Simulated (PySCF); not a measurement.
## Correlation energy of Ra⁶³⁺ (radium, charge +63)

[Ar] 3d7, high-spin 4F determinant. All numbers are calculated (PySCF 2.14, the non-relativistic Hamiltonian (point nucleus), in an uncontracted even-tempered set (16 s from 18 bohr⁻², ratio 2.5; 10 p from 23 bohr⁻², ratio 2.5; 7 d from 23 bohr⁻², ratio 2.5; 4 f from 91 bohr⁻², ratio 2.7; 3 g from 140 bohr⁻², ratio 2.7)). Frozen: [Ne]; 15 electrons correlated; the 23 highest virtual orbitals of each spin left out.

MP2 pair energies summed by pair of shells (mhartree):

| pair | energy | share (%) |
| --- | --- | --- |
| 3p-3d | -234.45 | 40.7 |
| 3d-3d | -181.42 | 31.5 |
| 3p-3p | -80.48 | 14.0 |
| 3s-3d | -39.01 | 6.8 |
| 3s-3p | -36.11 | 6.3 |
| 3s-3s | -5.03 | 0.9 |

Total MP2 correlation energy: -576.49 mhartree.

At this charge a non-relativistic calculation is a model, useful for the Z dependence of the correlation energy.

Spin-orbit coupling is strong in this species, so the high-spin LS determinant is a model state.
